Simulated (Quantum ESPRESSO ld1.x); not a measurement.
All-electron atom: Cf78+ in [Ar] 3d2 (the NIST ground configuration).

Calculated with ld1.x of Quantum ESPRESSO 7.5: scalar-relativistic Kohn-Sham, revPBE, spin-unpolarised, spherical densities, point nucleus.

Energy parts (Ry):
part                       energy
total                  -51022.049
kinetic                 64743.688
electron-nucleus      -120105.229
Hartree                  4892.944
exchange-correlation     -553.452

Orbitals (lengths in bohr, moments of r in powers of bohr; <r^-3> diverges for s and p1/2; r(90%) holds 90 % of the orbital's charge):
| orbital | occ. | eigenvalue (Ry) | <r^-3> | r(90%) | <r^2> | <r^4> |
|---|---|---|---|---|---|---|
| 1s | 2 | -10482.6 | - | 0.0231 | 0.0002168 | 1.376e-07 |
| 2s | 2 | -2399.90 | - | 0.0808 | 0.003174 | 0.00001772 |
| 2p | 6 | -2035.71 | 63420 | 0.0801 | 0.002936 | 0.00001714 |
| 3s | 2 | -927.248 | - | 0.187 | 0.01878 | 0.0005231 |
| 3p | 6 | -824.089 | 17890 | 0.196 | 0.02008 | 0.0006156 |
| 3d | 2 | -756.308 | 1916 | 0.180 | 0.01613 | 0.0004321 |

The highest occupied level is 3d at -10290.1 eV. For comparison, the ionisation energy in NIST's Atomic Spectra Database is 10550 eV (theoretical). In exact Kohn-Sham theory the highest level is minus the ionisation energy, but local and semilocal functionals leave it too shallow, through self-interaction and a potential that decays too fast; potentials with the right tail come closer.

Run on one thread of a shared host, so times are rough (Intel(R) Xeon(R) Processor @ 2.60GHz): 0.64 s of CPU time, 0.69 s wall, 34 iterations on 2149 mesh points.

Beside tabulated values, note that spin-unpolarised runs miss the spin-polarisation part of the exchange energy of open shells, and scalar-relativistic runs lack spin-orbit coupling.
